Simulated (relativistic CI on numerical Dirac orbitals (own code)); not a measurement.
Rn LXXIII: q coefficients and field-shift factors

Computed by Dirac-Coulomb-Breit CI, separate exchange-only KLI orbitals for each configuration, derivatives by finite differences, unscaled Slater integrals, QED left out (own radial code, finite nucleus).

Configurations in the expansion (outside the closed core [Ne]): 3s2.3p2, 3s2.3p.3d, 3s.3p3, 3s2.3d2, 3p4, 3s.3p2.3d, 3p2.3d2, 3s.3p.3d2. Levels of other configurations are missing.

With x = (α/α₀)² − 1 an excitation energy changes as ω = ω₀ + qx; K = 2q/ω₀ is the relative enhancement. Terms are leading LS components, so labels can repeat. The field-shift factor is F = δν/δ⟨r²⟩ for the transition from the lowest level.

Lowest level 3s2.3p2 3P_0.

```csv
Level,ω₀ (cm⁻¹),q (cm⁻¹),F (GHz/fm²)
3s2.3p2 3P_1,5899847,7.988e+06,-2450
3s2.3p2 1D_2,5988893,7.979e+06,-2470
3s.3p3 3P°_2,7723688,8.601e+06,-25400
3s.3p3 3D°_1,7969948,8.485e+06,-19800
3s2.3p.3d 3F°_2,8072127,8.126e+06,-2640
3s2.3p.3d 3D°_1,8562604,8.355e+06,-8690
3s2.3p.3d 3P°_2,9580562,9.523e+06,-2660
3s2.3p.3d 3F°_3,9599313,9.534e+06,-2320
3s.3p2.3d 3D_1,9929590,8.77e+06,-25900
3s.3p2.3d 3D_2,10005052,8.785e+06,-26000
3s.3p2.3d 3D_3,11394794,1.016e+07,-25900
3s.3p2.3d 3F_2,11535187,1.019e+07,-26000
3s2.3p2 3P_2,11964199,1.6e+07,-5150
```

At this charge energies of transitions that change n are usually good to better than 1 %, and those within a shell (Δn = 0) to a few per cent.

Problem. Which transition from the lowest level has the largest |K|?

Solution. 3s2.3p2 3P_1 at 5899847 cm⁻¹, K = 2.71.
